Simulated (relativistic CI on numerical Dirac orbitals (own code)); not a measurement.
# Line list: Electric-dipole lines, Fr XLIII

Method of calculation: Dirac-Coulomb-Breit CI, KLI orbitals optimised for each configuration, model QED (radiative potential, 1s self-energy scaled to tabulated hydrogen-like ionisation energies), unscaled Slater integrals (own radial code, finite nucleus).

Configuration list (outside the closed core [Ar] 3d10): 4s²4p⁶4d⁹, 4s²4p⁶4d⁸4f, 4s²4p⁵4d¹⁰, 4s4p⁶4d¹⁰, 4s²4p⁵4d⁹4f, 4s4p⁶4d⁹4f, 4s²4p⁶4d⁸5s, 4s²4p⁶4d⁷4f5s, 4s²4p⁶4d⁸5p, 4s²4p⁶4d⁸5d, 4s²4p⁵4d⁹5s. Double excitations out of closed p, d and f shells are left out; levels of such configurations are missing from the list, as are those of other unlisted configurations, and high levels can miss mixing partners.

| λ vac (Å) | Lower | Upper | A (s⁻¹) | gf | Branching (%) |
| --- | --- | --- | --- | --- | --- |
| 27.504 | 4s²4p⁶4d⁹ ²D3/2 [2] | 4s²4p⁵4d¹⁰ ²P°1/2 [85] | 1.07e+13 | 2.43e+00 | 100.0 |
| 27.799 | 4s²4p⁶4d⁸4f ⁴I°11/2 [34] | 4s²4p⁵4d⁹4f ²G9/2 [185] | 2.33e+12 | 2.71e+00 | 35.3 |
| 27.982 | 4s²4p⁶4d⁸4f ²K°15/2 [50] | 4s²4p⁵4d⁹4f ²I13/2 [195] | 4.68e+12 | 7.70e+00 | 63.4 |
| 28.013 | 4s²4p⁶4d⁸4f ²K°13/2 [37] | 4s²4p⁵4d⁹4f ²I11/2 [184] | 4.66e+12 | 6.58e+00 | 63.5 |
| 28.214 | 4s²4p⁶4d⁸4f ²I°11/2 [53] | 4s²4p⁵4d⁹4f ²H9/2 [191] | 3.08e+12 | 3.68e+00 | 43.1 |
| 30.923 | 4s²4p⁵4d¹⁰ ²P°3/2 [9] | 4s4p⁶4d¹⁰ ²S1/2 [164] | 5.06e+12 | 1.45e+00 | 41.4 |
| 32.848 | 4s²4p⁶4d⁸4f ⁴P°3/2 [3] | 4s²4p⁵4d⁹4f ²D5/2 [159] | 2.07e+12 | 2.01e+00 | 20.7 |
| 32.895 | 4s²4p⁶4d⁸4f ⁴P°3/2 [3] | 4s²4p⁵4d⁹4f ²P3/2 [158] | 1.76e+12 | 1.14e+00 | 19.2 |
| 33.521 | 4s²4p⁵4d¹⁰ ²P°3/2 [9] | 4s²4p⁵4d⁹4f ²D5/2 [159] | 3.77e+12 | 3.81e+00 | 37.7 |
| 33.570 | 4s²4p⁵4d¹⁰ ²P°3/2 [9] | 4s²4p⁵4d⁹4f ²P3/2 [158] | 3.36e+12 | 2.27e+00 | 36.7 |
| 35.234 | 4s²4p⁶4d⁹ ²D5/2 [1] | 4s²4p⁶4d⁸4f ²P°3/2 [75] | 8.20e+12 | 6.10e+00 | 100.0 |
| 35.300 | 4s²4p⁶4d⁹ ²D5/2 [1] | 4s²4p⁶4d⁸4f ²F°7/2 [74] | 4.65e+12 | 6.96e+00 | 100.0 |
| 35.388 | 4s²4p⁶4d⁹ ²D5/2 [1] | 4s²4p⁶4d⁸4f ²F°7/2 [73] | 2.85e+12 | 4.28e+00 | 100.0 |
| 35.442 | 4s²4p⁶4d⁹ ²D3/2 [2] | 4s²4p⁶4d⁸4f ²F°5/2 [84] | 7.52e+12 | 8.50e+00 | 100.0 |
| 35.464 | 4s²4p⁶4d⁹ ²D5/2 [1] | 4s²4p⁶4d⁸4f ²D°5/2 [72] | 7.29e+12 | 8.24e+00 | 100.0 |
| 35.931 | 4s²4p⁶4d⁹ ²D3/2 [2] | 4s²4p⁶4d⁸4f ²D°3/2 [83] | 6.92e+12 | 5.36e+00 | 100.0 |
| 39.339 | 4s²4p⁶4d⁹ ²D3/2 [2] | 4s²4p⁶4d⁸4f ²P°1/2 [79] | 1.96e+12 | 9.11e-01 | 100.0 |
| 42.679 | 4s²4p⁶4d⁸4f ⁴P°3/2 [3] | 4s²4p⁵4d⁹4f ⁴P1/2 [104] | 1.34e+12 | 7.30e-01 | 59.2 |
| 42.934 | 4s²4p⁶4d⁸4f ²H°11/2 [20] | 4s²4p⁵4d⁹4f ²G9/2 [122] | 1.02e+12 | 2.82e+00 | 47.7 |
| 43.069 | 4s²4p⁶4d⁸4f ⁴I°15/2 [14] | 4s²4p⁵4d⁹4f ⁴H13/2 [117] | 1.96e+12 | 7.63e+00 | 79.8 |
| 43.110 | 4s²4p⁶4d⁸4f ⁴F°5/2 [4] | 4s²4p⁵4d⁹4f ⁴D3/2 [100] | 7.96e+11 | 8.87e-01 | 46.5 |
| 43.168 | 4s²4p⁶4d⁸4f ²I°13/2 [6] | 4s²4p⁵4d⁹4f ⁴H11/2 [108] | 1.81e+12 | 6.06e+00 | 78.2 |
| 43.246 | 4s²4p⁶4d⁸4f ⁴H°13/2 [18] | 4s²4p⁵4d⁹4f ⁴G11/2 [118] | 1.47e+12 | 4.95e+00 | 63.9 |
| 43.281 | 4s²4p⁶4d⁸4f ²H°9/2 [13] | 4s²4p⁵4d⁹4f ²G7/2 [116] | 1.13e+12 | 2.54e+00 | 55.9 |
| 43.346 | 4s²4p⁶4d⁸4f ⁴G°11/2 [23] | 4s²4p⁵4d⁹4f ²G9/2 [126] | 1.07e+12 | 3.02e+00 | 52.6 |
| 43.452 | 4s²4p⁶4d⁸4f ⁴H°11/2 [10] | 4s²4p⁵4d⁹4f ²G9/2 [109] | 1.26e+12 | 3.55e+00 | 65.0 |
| 43.453 | 4s²4p⁶4d⁸4f ⁴F°7/2 [5] | 4s²4p⁵4d⁹4f ⁴F5/2 [99] | 7.79e+11 | 1.32e+00 | 49.0 |
| 43.487 | 4s²4p⁶4d⁸4f ⁴G°9/2 [8] | 4s²4p⁵4d⁹4f ²F7/2 [105] | 8.63e+11 | 1.96e+00 | 53.0 |
| 43.506 | 4s²4p⁶4d⁹ ²D5/2 [1] | 4s²4p⁶4d⁸4f ⁴G°7/2 [27] | 2.33e+11 | 5.29e-01 | 100.0 |
| 43.869 | 4s²4p⁶4d⁸4f ⁴G°9/2 [8] | 4s²4p⁵4d⁹4f ²F7/2 [101] | 5.33e+11 | 1.23e+00 | 39.2 |
| 44.128 | 4s²4p⁶4d⁸4f ⁴I°13/2 [44] | 4s²4p⁵4d⁹4f ⁴H11/2 [143] | 1.14e+12 | 3.99e+00 | 65.1 |
| 44.202 | 4s²4p⁶4d⁸4f ⁴I°11/2 [34] | 4s²4p⁵4d⁹4f ⁴H9/2 [133] | 1.03e+12 | 3.02e+00 | 57.6 |
| 44.387 | 4s²4p⁶4d⁸4f ⁴F°9/2 [42] | 4s²4p⁵4d⁹4f ⁴D7/2 [138] | 1.28e+12 | 3.03e+00 | 71.1 |
| 44.463 | 4s²4p⁶4d⁸4f ²F°7/2 [29] | 4s²4p⁵4d⁹4f ²F7/2 [128] | 9.87e+11 | 2.34e+00 | 54.6 |
| 44.477 | 4s²4p⁶4d⁸4f ²K°13/2 [37] | 4s²4p⁵4d⁹4f ²I11/2 [134] | 1.15e+12 | 4.09e+00 | 66.4 |
| 44.508 | 4s²4p⁶4d⁸4f ²K°15/2 [50] | 4s²4p⁵4d⁹4f ²I13/2 [145] | 1.13e+12 | 4.68e+00 | 65.6 |
| 44.910 | 4s²4p⁶4d⁸4f ⁴G°11/2 [23] | 4s²4p⁵4d⁹4f ⁴G11/2 [118] | 5.52e+11 | 2.00e+00 | 24.0 |
| 45.511 | 4s²4p⁶4d⁸4f ⁴H°13/2 [18] | 4s²4p⁵4d⁹4f ⁴H13/2 [102] | 3.83e+11 | 1.66e+00 | 62.0 |
| 45.712 | 4s²4p⁶4d⁸4f ⁴F°7/2 [5] | 4s²4p⁵4d⁹4f ⁴F7/2 [89] | 3.63e+11 | 9.09e-01 | 50.8 |
| 45.792 | 4s²4p⁶4d⁸4f ⁴G°9/2 [8] | 4s²4p⁵4d⁹4f ⁴G9/2 [90] | 4.87e+11 | 1.53e+00 | 62.9 |
| 45.872 | 4s²4p⁶4d⁸4f ⁴H°11/2 [10] | 4s²4p⁵4d⁹4f ⁴H11/2 [93] | 4.36e+11 | 1.65e+00 | 71.0 |
| 46.047 | 4s²4p⁶4d⁸4f ²H°9/2 [13] | 4s²4p⁵4d⁹4f ²H9/2 [97] | 6.45e+11 | 2.05e+00 | 56.7 |
| 46.432 | 4s²4p⁶4d⁸4f ²H°11/2 [20] | 4s²4p⁵4d⁹4f ⁴G11/2 [98] | 5.16e+11 | 2.00e+00 | 59.8 |
| 46.580 | 4s²4p⁶4d⁸4f ²I°13/2 [6] | 4s²4p⁵4d⁹4f ²I13/2 [88] | 4.56e+11 | 2.08e+00 | 79.0 |
| 47.033 | 4s²4p⁶4d⁸4f ⁴I°15/2 [14] | 4s²4p⁵4d⁹4f ⁴I15/2 [92] | 4.42e+11 | 2.35e+00 | 78.2 |

Terms are leading LS components. Brackets give the number of a level in order of energy, since labels repeat. The list gives strong lines, with weight on those to low levels, without lines whose two gauges differ by over a factor of 2.5, among the lowest 200 of 793 levels, so that lines to higher ones, which can be the strongest, are missing. Levels whose partners in the same complex of configurations lie outside the list can be far off, and so can their lines. Rates are taken at the computed energies, electric ones in the length gauge.

At this charge energies of transitions that change n are usually good to better than 1 %, and those within a shell (Δn = 0) to a few per cent.

LS names give the leading component of a level, which can be under half, so a name can repeat, a term be missing and a line seem to break the LS rules.

Cost: the run behind this took 1.2 s of wall time on one thread of Arm Neoverse N1. The host was shared, so the time is rough.
